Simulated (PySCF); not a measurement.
B(H)2(Me)(HOMe) (C₂H₉BO), SMILES BC.CO (of its parts, which are bonded in the computed structure), neutral, multiplicity 1.

Geometry optimised at PBE-D3(BJ)/def2-SVP. The structure was generated by enumeration; whether it is a known compound was not checked.

Method: TDA-PBE/def2-SVPD run with PySCF.

Vertical excitations. The molecule is in vacuum.

**Question.** Estimate the UV-visible absorptions. (The exact figures need the calculation; the answer reports its results.)

**Answer.** 
| state | energy (eV) | λ (nm) | f | main pairs |
|---|---|---|---|---|
| S1 | 5.39 | 230 | 0.002 | HOMO→LUMO 100 % |
| S2 | 5.62 | 221 | 0.005 | HOMO−1→LUMO 100 % |
| S3 | 6.41 | 193 | 0.007 | HOMO→LUMO+1 100 % |
| S4 | 6.62 | 187 | 0.002 | HOMO−1→LUMO+1 100 % |
| S5 | 7.11 | 174 | 0.003 | HOMO→LUMO+2 99 % |
| S6 | 7.23 | 171 | 0.051 | HOMO−2→LUMO 94 % |
| S7 | 7.35 | 169 | 0.029 | HOMO−1→LUMO+2 90 % |
| S8 | 7.41 | 167 | 0.040 | HOMO→LUMO+3 92 % |
| S9 | 7.65 | 162 | 0.026 | HOMO−1→LUMO+3 87 % |
| S10 | 7.73 | 160 | 0.036 | HOMO→LUMO+4 88 % |
| T1 | 5.30 | 234 | 0 | HOMO→LUMO 100 % |
| T2 | 5.50 | 225 | 0 | HOMO−1→LUMO 100 % |
| T3 | 6.33 | 196 | 0 | HOMO→LUMO+1 99 % |
| T4 | 6.55 | 189 | 0 | HOMO−1→LUMO+1 99 % |
Triplets are in the Tamm–Dancoff approximation.
